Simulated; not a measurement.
Isolated molecules relaxed with PBE0-D4/def2-TZVP; ΔE leaves out vibrations. CCSD(T)/CBS is the MP2 limit (def2-TZVPP, def2-QZVPP) plus CCSD(T) − MP2 in def2-TZVPP, frozen cores. DFT in def2-TZVPP. B3LYP here is the variant with VWN-RPA as its local correlation; programs differ in this. Elements past krypton have def2 core potentials. For Br, Cd outer-core shells are correlated without core-valence functions, which leaves a few kJ/mol of doubt a bond. Scalar relativity is left out up to krypton. One conformer a species, not always the lowest.

`[NH2][Cd][SH]` + `C[CH](C)[Al]([CH3])[Br]` → `C[CH](C)[Cd][NH2]` + `[CH3][Al]([SH])[Br]`  (redistribution)

**Question.** Is it downhill or uphill in electronic energy at CCSD(T)/CBS, and by how much? (Estimate.)

**Answer.** The calculation gave: Downhill: ΔE = -4.5 kJ/mol.

**Question.** What do these levels give: LDA (SPW92), r2SCAN-D4, B3LYP-D4, r2SCAN0-D4, PBE, BLYP, B3LYP, r2SCAN0, CCSD/def2-TZVPP, HF/def2-QZVPP, SCS-MP2/def2-QZVPP, CCSD/CBS(def2)? (An estimate is asked.)

**Answer.** Computed: LDA (SPW92) -9.7, r2SCAN-D4 -7.6, B3LYP-D4 -4.6, r2SCAN0-D4 -2.5, PBE -8.7, BLYP -9.4, B3LYP -5.0, r2SCAN0 -3.1, CCSD/def2-TZVPP -7.8, HF/def2-QZVPP 14.1, SCS-MP2/def2-QZVPP -9.8, CCSD/CBS(def2) -1.1 kJ/mol.

Largest T1 diagnostic among the species: 0.014.

From r2SCAN to r2SCAN0 (25 % exact exchange), in def2-TZVPP and without D4, ΔE moves by +5.0 kJ/mol. In def2-TZVPP, CCSD(T) changes the Hartree–Fock value by −24.0 kJ/mol (the triples alone add −3.4 kJ/mol) and MP2 changes it by −30.3 kJ/mol. Leaving LDA and LC-ωPBE aside and taking each functional with its dispersion term where it has one, the values, not all of them listed here, spread over 12.6 kJ/mol, from revPBE-D4 to BHLYP-D4.

Wall-clock times of runs on species here (6 to 16 atoms): PBE-D4/def2-TZVPP single point (4 runs), 1.1 to 14 s each on 2 to 4 threads, plus one NVIDIA H100 GPU for one of the runs; PBE0-D4/def2-TZVP vibrational analysis (3 runs), 31 s to 2 min each on 3 to 4 threads, plus one NVIDIA H100 GPU for one of the runs. The processor was Arm Neoverse V2 (where recorded). Some hosts and some GPUs were shared, and the program was a development build.
